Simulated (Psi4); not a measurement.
H3AlCl3N, charge +1, doublet, geometry from GFN2-xTB (such geometries of metal compounds can be far from the true shape) (a state made from the parent by changing its charge; the spin is typed, not shown lowest).

Psi4 was given this input:
```
memory 2 GB

molecule mol {
1 2
  Al    0.000850   -0.011766   -0.012495
  Cl    1.983085    0.463069    0.297457
  Cl   -0.908628   -1.046014    1.521771
  Cl   -1.139055    1.477021   -0.869770
  N     0.102927   -1.424570   -1.512813
  H    -0.821250   -1.769121   -1.787264
  H     0.648163   -2.246330   -1.237916
  H     0.539714   -1.058882   -2.363478
}

set basis sto-3g
set reference uhf

energy('ccsd(t)')
print_variables()
```

**Question.** What coupled-cluster correlation energy (without the perturbative part) does CCSD(T)/STO-3G run with Psi4 give?

**Answer.** -0.1473 Eh

**Question.** Predict the nuclear repulsion energy from CCSD(T)/STO-3G.

**Answer.** 425.9546 Eh

**Question.** Predict the MP2 correlation energy from CCSD(T)/STO-3G.

**Answer.** -0.1191 Eh

**Question.** What SCF-reference <S^2> does CCSD(T)/STO-3G give?

**Answer.** 0.753

**Question.** What is the computed number of basis functions (CCSD(T)/STO-3G)?

**Answer.** 44

**Question.** Predict the total energy from CCSD(T)/STO-3G.

**Answer.** -1658.3459 Eh

These values belong to the state on which the SCF converged, which isn't shown to be the lowest.
